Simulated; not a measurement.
The numbers below are computed, except where a source is named.
All-electron atom: Cm XLVII in [Kr] 4d10 4f4 (the NIST ground configuration).

Level of theory: scalar-relativistic Kohn-Sham, BLYP, spin-polarised, spherical densities, finite nucleus; open shells are filled with parallel spins first (spin-orbit coupling, left out, can overturn this in heavy ions); Fermi nuclear charge, rms radius 5.8153 fm (a radial shooting solver on a logarithmic mesh with Libxc functionals).

Energy parts (hartree):
part                       energy
total                 -29856.0586
kinetic                35974.4956
electron-nucleus      -72331.0583
Hartree                 6927.6076
exchange-correlation    -427.1035

Orbitals (lengths in bohr, moments of r in powers of bohr; <r^-3> diverges for s and p1/2; r(max) is where P^2 peaks):
orbital	occ.	eigenvalue (hartree)	r(max)	<r^2>	<r^-3>	<r^4>
1s up	1	-4805.168	0.007511	0.0002317	-	1.557e-07
1s down	1	-4805.169	0.007511	0.0002317	-	1.557e-07
2s up	1	-974.1809	0.04519	0.003440	-	0.00002085
2s down	1	-974.1708	0.04519	0.003440	-	0.00002085
2p up	3	-810.8853	0.03908	0.003147	57070	0.00001982
2p down	3	-810.8757	0.03908	0.003147	57070	0.00001982
3s up	1	-304.1797	0.1280	0.02184	-	0.0007177
3s down	1	-303.9152	0.1280	0.02182	-	0.0007160
3p up	3	-259.1233	0.1317	0.02371	14250	0.0008746
3p down	3	-258.8389	0.1316	0.02368	14280	0.0008722
3d up	5	-222.8456	0.1078	0.01974	1521	0.0006709
3d down	5	-222.6249	0.1078	0.01970	1524	0.0006683
4s up	1	-127.9415	0.2778	0.09205	-	0.01188
4s down	1	-127.5728	0.2779	0.09221	-	0.01192
4p up	3	-112.2275	0.2958	0.1049	4406	0.01561
4p down	3	-111.8907	0.2959	0.1051	4387	0.01567
4d up	5	-98.02058	0.2935	0.1074	455.0	0.01699
4d down	5	-97.68335	0.2937	0.1077	452.7	0.01709
4f up	4	-84.66304	0.2437	0.09200	111.6	0.01341
4f down	0	-84.25547	0.2440	0.09240	111.3	0.01354

The highest occupied level is 4f up at -2303.8 eV. The density falls to 0.001 e/bohr^3 at r = 0.90 bohr. Summed over all electrons, <r^2> = 2.667 bohr^2, which gives a Langevin (diamagnetic) susceptibility term of -2.11 x 10^-6 cm^3/mol.

The calculation behind this needed 0.23 s on one thread (processor not recorded).
